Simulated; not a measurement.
Reactions of `[SiH3]C=CCl`.

Computed with an electronic-structure code on PBE0-D4/def2-TZVP structures; ΔE is electronic, products minus reactants. CBS: MP2 limit from def2 TZ/QZ plus the TZ coupled-cluster correction, frozen cores. This one scheme is used for every species. Double bonds are as drawn, so ΔE can hold a change between cis and trans. Functionals use def2-TZVPP. Elements past krypton have def2 core potentials. For Br, I outer-core shells are correlated without core-valence functions, which leaves a few kJ/mol of doubt a bond. Scalar relativity is left out up to krypton. Each species was taken in one conformer, which may not be the lowest. Close contacts that the SMILES don't draw, and that count in the energies: Cl···Al 2.46 Å in `[AlH2][C]1(Cl)C[SiH2]1`.

```csv
reaction,CCSD(T)/CBS(def2) (kcal/mol)
`[SiH3]/C=C/Cl` + `O[SiH](F)[SiH2]Cl` → `F[SiH]([SiH3])[SiH2]Cl` + `O/C=C\Cl`,?
`[SiH3]/C=C/Cl` + HBr → `[SiH3]/C=C/Br` + HCl,-1.3
`[SiH3]/C=C/Cl` + HI → `[SiH3]/C=C/I` + HCl,-3.8
`[SiH3]/C=C/Cl` + `[AlH2][C]1(Cl)C[SiH2]1` → `[SiH3]C1(Cl)C[SiH2]1` + `[AlH2]/[CH]=C/Cl`,-1.0
`[SiH3]/C=C/Cl` + H₂S → `[SiH3]S` + `C=CCl`,?
`[SiH3]/C=C/Cl` → `C=C[SiH2]Cl`,-36.0
`[SiH3]/C=C/Cl` + CH₃OH → `CO/C=C/Cl` + SiH₄,16.5
`[SiH3]/C=C/Cl` + `COB(O)O` → `COB(O)O[SiH3]` + `C=CCl`,?
`[SiH3]/C=C/Cl` + `C[SiH](F)CF` → `C[SiH]([SiH3])CF` + `F/C=C/Cl`,57.4
`[SiH3]/C=C/Cl` + `C=CO[SiH2]F` → `C=CO[SiH2][SiH3]` + `F/C=C/Cl`,61.6
```

**Question.** Fill in the missing values. (An estimate is asked.)

**Answer.** Computed: `[SiH3]/C=C/Cl` + `O[SiH](F)[SiH2]Cl` → `F[SiH]([SiH3])[SiH2]Cl` + `O/C=C\Cl`: +41.4 kcal/mol; `[SiH3]/C=C/Cl` + H₂S → `[SiH3]S` + `C=CCl`: -11.7 kcal/mol; `[SiH3]/C=C/Cl` + `COB(O)O` → `COB(O)O[SiH3]` + `C=CCl`: -17.0 kcal/mol.

Largest T1 diagnostic: 0.013, for `C=CO[SiH2][SiH3]`.

Wall times of runs on species here (2 to 14 atoms): PBE0-D4/def2-TZVPP single point (26 runs), 0.2 to 5 s each on 2 to 4 threads, plus one NVIDIA H100 GPU for one of the runs; CCSD(T)/def2-TZVPP single point (26 runs), 0.25 s to 4 min each on 2 to 4 threads, plus one NVIDIA H100 GPU for one of the runs. They ran on various AMD EPYC, Arm Neoverse and Intel Xeon processors (where recorded). Some hosts and some GPUs were shared, so the times are rough. The program was a development build.
